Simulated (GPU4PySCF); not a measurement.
Al2(mu-NH2)2(OMe)4 (C4H16Al2N2O4), SMILES [O](C)[Al]([NH2])[O]C.[O](C)[Al]([O]C)[NH2] (of the two monomers; the molecule is their bridged dimer), neutral, multiplicity 1.

The structure is a stationary point at B3LYP-D3(BJ)/def2-TZVP. The isomer is the one that the SMILES or the coordinates give; other isomers of the formula were not compared. One conformer was computed; it need not be the lowest.

Vertical ionisation energy (IE) and electron affinity (EA) in eV. Rows of orbital energies are one-electron estimates. Where ΔSCF, EOM or ADC give a negative EA the extra electron is unbound and the value depends on the basis.

```json
[
 {"level": "−ε(HOMO), −ε(LUMO), CAM-B3LYP/def2-TZVPD (GPU4PySCF)", "IE": "(withheld)", "EA": "(withheld)"},
 {"level": "−ε(HOMO), −ε(LUMO), PBE/def2-TZVPD (GPU4PySCF)", "IE": "5.87", "EA": "1.07"}
]
```

Problem. Some entries are withheld; supply them. (The exact figures need the calculation; the answer reports its results.)

Solution. 
- −ε(HOMO), −ε(LUMO), CAM-B3LYP/def2-TZVPD (GPU4PySCF), IE: 8.86
- −ε(HOMO), −ε(LUMO), CAM-B3LYP/def2-TZVPD (GPU4PySCF), EA: -0.22
